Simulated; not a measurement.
Reactions of `C[NH][AlH][SiH3]`.

Program: an electronic-structure code. Geometries: PBE0-D4/def2-TZVP. ΔE: electronic, gas phase. CCSD(T)/CBS is the MP2 limit (def2-TZVPP, def2-QZVPP) plus CCSD(T) − MP2 in def2-TZVPP, frozen cores. This one scheme is used for every species. Functionals use def2-TZVPP. For Br, Ge outer-core shells are correlated without core-valence functions, which leaves a few kJ/mol of doubt a bond. Scalar relativity is left out up to krypton. Each species was taken in one conformer, which may not be the lowest. Close contacts that the SMILES don't draw, and that count in the energies: Al···S 2.55 Å in `F[CH](S)[AlH][SiH3]`.

```tsv
reaction	MP2/CBS(def2) (kJ/mol)	PBE-D4 (kJ/mol)	ωB97M-V (kJ/mol)
`C[NH][AlH][SiH3]` + `FC([SiH3])B[SiH3]` → `F[CH]([SiH3])[AlH][SiH3]` + `CNB[SiH3]`	-27	-27	-29
`C[NH][AlH][SiH3]` + `N[SiH2]C(F)S` → `F[CH](S)[AlH][SiH3]` + `CN[SiH2]N`	27	24	26
`C[NH][AlH][SiH3]` + H₂S → `C[NH][AlH][SH]` + SiH₄	-119	-93	-111
`C[NH][AlH][SiH3]` + HCl → `C[NH][AlH][Cl]` + SiH₄	-175	-143	-169
`C[NH][AlH][SiH3]` + `N[Si](F)(F)Cl` → `C[NH][AlH][Cl]` + `N[Si](F)(F)[SiH3]`	-54	-47	-52
`C[NH][AlH][SiH3]` + `O[SiH2]N[SiH2]Cl` → `CO[SiH2]N[SiH2]Cl` + `[NH2][AlH][SiH3]`	14	13	9
`C[NH][AlH][SiH3]` + `N[SiH](N)S` → `N[SiH]([SiH3])S` + `C[NH][AlH][NH2]`	-9	-4	-5
`C[NH][AlH][SiH3]` + `[OH][Al]([OH])[Br]` → `[SiH3][AlH][Br]` + `C[NH][Al]([OH])[OH]`	7	13	9
`C[NH][AlH][SiH3]` + `[CH3][GeH2][GeH3]` → `[SiH3][AlH][GeH3]` + `C[NH][GeH2][CH3]`	105	102	105
`C[NH][AlH][SiH3]` + NH₃ → `C[NH][AlH][NH2]` + SiH₄	-88	-59	-84
```

Give the CCSD(T)/CBS values in the same order. (Best estimate.)

Computed: -30, 28, -108, -163, -52, 12, -6, 7, 101, -79 kJ/mol.

Largest T1 diagnostic: 0.014, for `FC([SiH3])B[SiH3]`.

Wall times of runs on species here (2 to 14 atoms): PBE-D4/def2-TZVPP single point (27 runs), 0.2 to 12 s each on 2 to 4 threads, plus one NVIDIA H100 GPU for one of the runs; PBE0-D4/def2-TZVP vibrational analysis (21 runs), 1.5 s to 7.1 min each on 2 to 4 threads. They ran on various AMD EPYC, Arm Neoverse and Intel Xeon processors (where recorded). Some hosts and some GPUs were shared, and the program was a development build.
